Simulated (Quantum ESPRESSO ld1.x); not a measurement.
Po V, 80 electrons, occupied as [Hg]. Calculated with ld1.x of Quantum ESPRESSO 7.5: Dirac Kohn-Sham, PBE, spin-unpolarised, spherical densities, point nucleus.

Unscreened Slater integrals over Kohn-Sham orbitals (cm^-1). Large and small components are both included.

integral          value
F0(6s1/2,6s1/2)  104680
F0(6s1/2,5d5/2)  122210
G2(6s1/2,5d5/2)   26045
F0(6s1/2,5d3/2)  122970
G2(6s1/2,5d3/2)   23847
F0(6s1/2,5p3/2)  126910
G1(6s1/2,5p3/2)   11850
F0(6s1/2,5p1/2)  128600
G1(6s1/2,5p1/2)  9308.4
F0(5d5/2,5d5/2)  168770
F2(5d5/2,5d5/2)   89045
F4(5d5/2,5d5/2)   59889
F0(5d5/2,5d3/2)  171330
F2(5d5/2,5d3/2)   90308
G2(5d5/2,5d3/2)   90139
G4(5d5/2,5d3/2)   60652
F0(5d5/2,5p3/2)  185190
F2(5d5/2,5p3/2)   95424
G1(5d5/2,5p3/2)  118150
G3(5d5/2,5p3/2)   73867
F0(5d5/2,5p1/2)  191240
G3(5d5/2,5p1/2)   67925
F0(5d3/2,5d3/2)  174050
F2(5d3/2,5d3/2)   91809
F0(5d3/2,5p3/2)  188770
F2(5d3/2,5p3/2)   98262
G1(5d3/2,5p3/2)  123250
G3(5d3/2,5p3/2)   77089
F0(5d3/2,5p1/2)  195300
G1(5d3/2,5p1/2)  115440
F0(5p3/2,5p3/2)  208620
F2(5p3/2,5p3/2)  112630
F0(5p3/2,5p1/2)  218090
G2(5p3/2,5p1/2)  113540
F0(5p1/2,5p1/2)  229580

Time and hardware: the run behind this took 0.81 s of wall time on one thread (processor not recorded).
